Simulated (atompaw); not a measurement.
Logarithmic derivatives: Mn, PAW (atompaw)

atompaw 4.2.0.5 input, output lines left out:

```
Mn 25
LDA-PW loggrid 1500 logderivrange -3 5 201
4 4 3 0 0 0
4 0 1
4 1 1
3 2 5
0 0 0
c
c
c
v
c
c
v
v
2
2.80 2.30 2.15 2.20
y
0.5
n
y
0.75
n
y
0.25
n
custom rrkj gramschmidtortho gaussian
3 -0.5 troulliermartins
2.80
2.80
2.80
2.80
1.65
1.65
```

The phase is arctan(r·u′/u) with u = r·R(r), unwrapped; energies in Ry, scanned from -3 to 5 Ry. A pole is an energy at which the radial function vanishes at the test radius. The pseudo phase is shifted by a multiple of π to meet the all-electron one at the reference energy, and phase errors are pseudo minus all-electron; the curves can meet again beyond the range given. Levels narrower than the energy grid can be missing from the lists of poles.

Problem. For each channel, where are the poles, and over which energies does the pseudopotential scatter like the atom?

Solution.

| channel | radius (bohr) | reference energy (Ry) | poles, all-electron | poles, pseudo | unbroken range about the reference energy with phases within 0.05 rad | phase error 1 Ry above the reference energy (rad) |
| --- | --- | --- | --- | --- | --- | --- |
| s | 2.81 | -0.45 | 1.02 | 1.01, 1.25 | below 1.2 | -0.000 |
| p | 2.81 | -0.16 | 1.86 | 1.85, 4.98 | below 3.3 | +0.000 |
| d | 2.81 | -0.64 | -0.55, 3.37 | -0.55, 3.39 | the whole range | +0.000 |

Phases in the s channel:

| E (Ry) | all-electron | pseudo |
| --- | --- | --- |
| -3.00 | 1.325 | 1.325 |
| -2.52 | 1.291 | 1.290 |
| -2.04 | 1.237 | 1.236 |
| -1.56 | 1.140 | 1.140 |
| -1.08 | 0.909 | 0.909 |
| -0.60 | 0.050 | 0.050 |
| -0.12 | -1.093 | -1.093 |
| 0.36 | -1.412 | -1.412 |
| 0.84 | -1.539 | -1.540 |
| 1.32 | -1.616 | -4.748 |
| 1.80 | -1.678 | -4.814 |
| 2.28 | -1.742 | -4.875 |
| 2.76 | -1.829 | -4.953 |
| 3.24 | -1.979 | -5.080 |
| 3.72 | -2.363 | -5.373 |
| 4.20 | -3.470 | -6.294 |
| 4.68 | -4.202 | -7.242 |

The atompaw run behind this took 0.57 s (wall time) on one thread (processor not recorded).
